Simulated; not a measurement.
A set of 12 reactions (ligand exchange), with CCSD(T)/CBS values in kJ/mol:

| reaction | ΔE |
| --- | --- |
| `ClC[SiH2]CCl` + PH₃ → `P[SiH2]CCl` + `CCl` | -26.0 |
| `C=C[SiH](F)C#N` + `BO` → `BO[SiH](F)C=C` + `C#N` | -67.6 |
| `FB[SiH]1C[SiH2]1` + H₂S → `FBS` + `C1[SiH2][SiH2]1` | -88.2 |
| `FC[Si]1(F)CC1` + H₂S → `F[Si]1(S)CC1` + `CF` | -80.6 |
| `C[O][Ga]([NH2])[Cl]` + H–F → `C[O][Ga]([F])[Cl]` + NH₃ | -27.2 |
| `[NH2][Zn][SiH2]F` + HI → `F[SiH2]I` + `[NH2][ZnH]` | -73.1 |
| `C[Se][Si](F)(F)F` + CH₃SH → `CS[Si](F)(F)F` + `C[SeH]` | 0.6 |
| `O[Si](F)(F)Br` + `N[SiH](O)F` → `O[SiH](F)N[Si](O)(F)F` + HBr | 4.2 |
| `CC1=CC(C)=[O+][Al-]([CH3])([OH])[O]1` + H–F → `CC1=CC(C)=[O+][Al-]([CH3])([F])[O]1` + H₂O | -66.8 |
| `C[SiH](Cl)[SeH]` + NH₃ → `C[SiH](N)Cl` + H₂Se | 4.2 |
| `C=C[SiH](F)C#N` + H–F → `C=C[SiH](F)F` + `C#N` | -113.1 |
| `ClC[SiH2]CCl` + HCl → `ClC[SiH2]Cl` + `CCl` | -103.2 |

Computed with an electronic-structure code on PBE0-D4/def2-TZVP structures; ΔE is electronic, products minus reactants. CCSD(T)/CBS is the MP2 limit (def2-TZVPP, def2-QZVPP) plus CCSD(T) − MP2 in def2-TZVPP, frozen cores. This one scheme is used for every species. DFT in def2-TZVPP. B3LYP here is the variant with VWN-RPA as its local correlation; programs differ in this. Elements past krypton have def2 core potentials. For Br, Ga, I, Se outer-core shells are correlated without core-valence functions, which leaves a few kJ/mol of doubt a bond. Scalar relativity is left out up to krypton. Each species was taken in one conformer, which may not be the lowest.

(1) Give the mean, mean absolute and largest difference (level minus CCSD(T)/CBS, kJ/mol) for: PBE-D4, r2SCAN-D4, ωB97X-V, B2PLYP, r2SCAN, B3LYP, HF/def2-TZVPP, MP2/def2-TZVPP, CCSD/def2-TZVPP, CCSD(T)/def2-TZVPP, HF/def2-QZVPP, SCS-MP2/def2-QZVPP, MP2/CBS(def2), CCSD/CBS(def2). (Best estimate.)

The largest T1 diagnostic in the set is 0.016, for `[NH2][ZnH]` (customary mark 0.02).

CCSD(T)/CBS is a level of theory with its own doubt, and the functionals carry their triple-zeta basis error, so these figures describe this set and don't rank the functionals.

Answers

(1) Computed: 
```csv
level,mean,mean absolute,largest
PBE-D4,3.0,5.8,13.9
r2SCAN-D4,-2.2,3.2,-14.0
ωB97X-V,-1.6,3.4,-12.5
B2PLYP,-2.7,3.8,-14.0
r2SCAN,-2.5,3.9,-15.2
B3LYP,-2.7,5.9,-17.6
HF/def2-TZVPP,-9.2,9.6,-21.9
MP2/def2-TZVPP,-1.2,2.9,-8.6
CCSD/def2-TZVPP,-1.5,3.3,-8.0
CCSD(T)/def2-TZVPP,-0.5,2.9,-6.9
HF/def2-QZVPP,-9.9,10.4,-23.5
SCS-MP2/def2-QZVPP,-2.4,2.9,-6.6
MP2/CBS(def2),-0.7,4.1,-11.7
CCSD/CBS(def2),-1.0,1.4,-3.0
```

Wall times of runs on species here (2 to 21 atoms): PBE-D4/def2-TZVPP single point (40 runs), 0.2 to 5.5 s each on 2 to 4 threads, plus one NVIDIA H100 GPU for 3 of the runs; wB97X-V/def2-TZVPP single point (40 runs), 0.4 to 17 s each on 2 to 4 threads, plus one NVIDIA H100 GPU for 3 of the runs; CCSD(T)/def2-TZVPP single point (38 runs), 0.25 s to 7 min each on 2 to 4 threads, plus one NVIDIA H100 GPU for 6 of the runs; PBE0-D4/def2-TZVP vibrational analysis (35 runs), 0.8 s to 4 min each on 2 to 4 threads, plus one NVIDIA H100 GPU for one of the runs. They ran on various AMD EPYC, Arm Neoverse and Intel Xeon processors (where recorded). Some hosts and some GPUs were shared, and the program was a development build.
